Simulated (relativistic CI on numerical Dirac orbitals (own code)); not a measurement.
Energy levels of Rf⁵⁴⁺

Calculated at this level of theory: Dirac-Coulomb-Breit CI, KLI orbitals optimised for each configuration, model QED, unscaled Slater integrals (own radial code, finite nucleus).

Configuration list (outside the closed core [Ar] 3d10): 4s2 4p6 4d10 4f4, 4s2 4p6 4d9 4f5, 4s2 4p6 4d10 4f3 5s, 4s2 4p5 4d10 4f5, 4s2 4p6 4d10 4f3 5p, 4s2 4p6 4d10 4f2 5s2, 4s 4p6 4d10 4f5, 4s2 4p6 4d9 4f4 5s, 4s2 4p6 4d10 4f2 5s 5p, 4s2 4p6 4d10 4f3 5d, 4s2 4p6 4d9 4f3 5s2, 4s2 4p6 4d10 4f2 5p2, 4s2 4p6 4d10 4f2 5s 5d, 4s2 4p6 4d10 4f3 5f, 4p6 4d10 4f6, 4s2 4p6 4d10 4f2 5p 5d, 4s2 4p6 4d10 4f3 5g, 4s2 4p6 4d10 4f3 6s, 4s2 4p5 4d10 4f3 5s2, 4s2 4p6 4d10 4f3 6d. Levels of other configurations are missing.

The lowest level is 4s2 4p6 4d10 4f4 3H_4, with 40 % of that term; Hund's rules for 4s2 4p6 4d10 4f4 give 5I with J = 4, of which the calculation keeps J, while another term leads.

```tsv
No.	Configuration	Term	J	E (eV)	%	Lifetime (s)
1	4s2 4p6 4d10 4f4	3H	4	0.0000	40	
2	4s2 4p6 4d10 4f4	3F	2	7.0239	38	1.71e+01
3	4s2 4p6 4d10 4f4	3P	0	22.1525	59	8.15e-02
4	4s2 4p6 4d10 4f4	5I	5	24.3671	67	3.74e-06
5	4s2 4p6 4d10 4f4	5I	4	28.3935	36	4.67e-06
6	4s2 4p6 4d10 4f4	5F	1	30.1117	58	7.98e-06
7	4s2 4p6 4d10 4f4	3K	6	30.4875	43	4.28e-04
8	4s2 4p6 4d10 4f4	3L	7	31.4690	38	1.47e-01
9	4s2 4p6 4d10 4f4	3G	3	31.9955	46	1.13e-05
10	4s2 4p6 4d10 4f4	3M	8	32.1240	34	8.86e-01
11	4s2 4p6 4d10 4f4	5G	2	32.5185	39	8.64e-06
12	4s2 4p6 4d10 4f4	5G	3	33.4896	37	3.63e-06
13	4s2 4p6 4d10 4f4	3P	2	35.0251	30	2.28e-05
14	4s2 4p6 4d10 4f4	3I	5	37.6422	24	4.12e-05
15	4s2 4p6 4d10 4f4	3F	4	41.9184	28	6.08e-05
16	4s2 4p6 4d10 4f4	5D	1	45.2084	59	5.62e-06
17	4s2 4p6 4d10 4f4	5G	4	48.0333	21	3.02e-05
18	4s2 4p6 4d10 4f4	3H	6	48.5163	30	1.51e-04
19	4s2 4p6 4d10 4f4	3G	5	51.7698	26	4.15e-05
20	4s2 4p6 4d10 4f4	3F	3	52.1774	26	6.21e-05
21	4s2 4p6 4d10 4f4	5D	2	52.2277	35	2.98e-05
22	4s2 4p6 4d10 4f4	5I	6	52.6078	59	2.01e-06
23	4s2 4p6 4d10 4f4	5I	7	55.9539	48	3.81e-06
24	4s2 4p6 4d10 4f4	3M	8	57.4759	39	4.26e-06
25	4s2 4p6 4d10 4f4	3H	4	58.5562	27	1.95e-06
26	4s2 4p6 4d10 4f4	3G	5	58.9247	19	2.63e-06
27	4s2 4p6 4d10 4f4	5F	2	59.6827	58	2.44e-06
28	4s2 4p6 4d10 4f4	3G	3	60.1524	44	2.65e-06
29	4s2 4p6 4d10 4f4	3P	1	61.4446	62	3.66e-06
30	4s2 4p6 4d10 4f4	3M	9	61.8951	73	5.73e-06
```

Energies count from the lowest computed level; lifetimes are radiative, by E1, M1, E2, M2 decay to levels of this space only.

The mean weight of the leading LS term, summed over parents, in these 30 levels is 41 %, and that of the leading jj configuration (from the same eigenvectors) 95 %, so jj coupling describes them better and the LS labels are nominal.

At this charge energies of transitions that change n are usually good to better than 1 %, and those within a shell (Δn = 0) to a few per cent.

LS names give the leading component of a level, which can be under half, so a name can repeat, a term be missing and a line seem to break the LS rules.

Time and hardware: the run behind this took 16 s (wall time) on one thread (processor not recorded).
